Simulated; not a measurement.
`CC[O][GeH]([F])[F]` + H₂ → `[F][GeH2][F]` + `CCO`  (hydrogenolysis of a Ge–O bond)

Computed with an electronic-structure code on PBE0-D4/def2-TZVP structures; ΔE is electronic, products minus reactants. CCSD(T)/CBS is the MP2 limit (def2-TZVPP, def2-QZVPP) plus CCSD(T) − MP2 in def2-TZVPP, frozen cores. This one scheme is used for every species. DFT in def2-TZVPP. B3LYP here is the variant with VWN-RPA as its local correlation; programs differ in this. For Ge outer-core shells are correlated without core-valence functions, which leaves a few kJ/mol of doubt a bond. Scalar relativity is left out up to krypton. One conformer a species, not always the lowest.

`CC[O][GeH]([F])[F]`:

```xyz
12

C    -0.241   -0.193   -1.945
C     0.420    0.001   -0.605
O    -0.578   -0.108    0.407
Ge   -0.160    0.064    2.087
F     0.660    1.565    2.301
F    -1.655    0.211    2.908
H     0.498   -0.112   -2.746
H    -1.009    0.566   -2.104
H    -0.711   -1.176   -2.004
H     0.898    0.986   -0.552
H     1.199   -0.758   -0.454
H     0.680   -1.046    2.707
```

H₂:

Z-matrix (Å, degrees):
```
H
H 1 0.746
```

`[F][GeH2][F]`:

Cartesian coordinates in Å:
```
F -1.497 0.714 -0.014
Ge 0.087 0.038 0.058
F 0.027 -1.348 -0.966
H 0.327 -0.445 1.487
H 1.056 1.041 -0.565
```

`CCO`:

Cartesian coordinates in Å:
```
C -0.514 0.108 -0.747
C 0.221 0.301 0.561
O 0.574 -0.920 1.178
H -0.814 1.071 -1.169
H -1.409 -0.500 -0.599
H 0.120 -0.393 -1.485
H -0.417 0.818 1.282
H 1.109 0.931 0.408
H 1.130 -1.414 0.570
```

CCSD(T)/CBS gives +28.7 kJ/mol.

Another level gave +15.3 kJ/mol. Which?
A. CCSD(T)/def2-TZVPP
B. B3LYP/def2-TZVPP
C. MP2/def2-TZVPP
D. ωB97X-V/def2-TZVPP

B. B3LYP 15.3, ωB97X-V 25.4, MP2/def2-TZVPP 36.4, CCSD(T)/def2-TZVPP 30.3 kJ/mol.

What do rigid-rotor, harmonic-oscillator terms from PBE0-D4/def2-TZVP frequencies (298.15 K, 1 bar) make of the CCSD(T)/CBS value? (An estimate is asked.)

Computed: ΔZPE = +19.2 kJ/mol, ΔH = +41.5 kJ/mol, ΔS = 25 J/(mol·K), ΔG = +34.0 kJ/mol. Modes under 50 cm⁻¹ make the entropy rough.

Largest T1 diagnostic among the species: 0.012.

From r2SCAN to r2SCAN0 (25 % exact exchange), in def2-TZVPP and without D4, ΔE moves by −4.5 kJ/mol. In def2-TZVPP, CCSD(T) changes the Hartree–Fock value by +15.3 kJ/mol (the triples alone add +4.4 kJ/mol) and MP2 changes it by +21.4 kJ/mol. Leaving LDA and LC-ωPBE aside and taking each functional with its dispersion term where it has one, the values, not all of them listed here, spread over 10.9 kJ/mol, from HSE06-D4 to r2SCAN-D4. LDA lies +4.1 kJ/mol from PBE without D4.

CCSD(T)/CBS has its own doubt, a few kJ/mol and more with outer-core shells, so smaller differences from it don't rank the levels.

Wall-clock times of runs on species here (2 to 12 atoms): CCSD(T)/def2-QZVPP single point, 0.15 s on 2 threads; PBE0-D4/def2-TZVPP single point (4 runs), 0.05 to 17 s each on 2 threads, plus one NVIDIA H100 GPU for one of the runs; wB97X-V/def2-TZVPP single point (4 runs), 0.15 to 19 s each on 2 threads, plus one NVIDIA H100 GPU for one of the runs; PBE0-D4/def2-TZVP relaxation (4 runs), 0.15 to 35 s each on 2 threads, plus one NVIDIA H100 GPU for one of the runs; CCSD(T)/def2-TZVPP single point (4 runs), 0.1 to 30 s each on 2 threads, plus one NVIDIA H100 GPU for one of the runs; PBE0-D4/def2-TZVP vibrational analysis (4 runs), 0.15 s to 2.6 min each on 2 threads, plus one NVIDIA H100 GPU for one of the runs. The processor wasn't recorded. Some GPUs were shared, so the times are rough. The program was a development build.
